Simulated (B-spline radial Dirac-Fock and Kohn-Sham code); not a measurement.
## Magnetic form factor of the 3d shell of Fr⁶⁴⁺

System: the Fr⁶⁴⁺ ion, [Ar] 3d5.

The computed values come from a radial finite-basis atomic code: configuration-average Dirac-Fock orbitals. ⟨j_K⟩ is the integral of the 3d radial density with the spherical Bessel function j_K(4πsr), s = sin θ/λ.

```
s (Å⁻¹)    ⟨j0⟩    ⟨j2⟩    ⟨j4⟩
      0  1.0000  0.0000  0.0000
    0.1  0.9984  0.0007  0.0000
   0.12  0.9976  0.0009  0.0000
   0.14  0.9968  0.0013  0.0000
   0.16  0.9958  0.0017  0.0000
   0.19  0.9941  0.0024  0.0000
   0.22  0.9921  0.0032  0.0000
   0.26  0.9889  0.0044  0.0000
   0.31  0.9843  0.0063  0.0000
   0.36  0.9789  0.0084  0.0000
   0.43  0.9700  0.0119  0.0001
    0.5  0.9597  0.0160  0.0001
   0.59  0.9444  0.0220  0.0002
    0.7  0.9226  0.0304  0.0004
   0.82  0.8953  0.0409  0.0007
   0.97  0.8566  0.0555  0.0014
   1.14  0.8075  0.0735  0.0025
   1.34  0.7442  0.0959  0.0046
   1.58  0.6629  0.1232  0.0082
```

Radial moments of the shell: ⟨r²⟩ = 0.02232, ⟨r⁴⟩ = 0.0008343, ⟨r⁶⟩ = 4.700e-05 in powers of bohr.
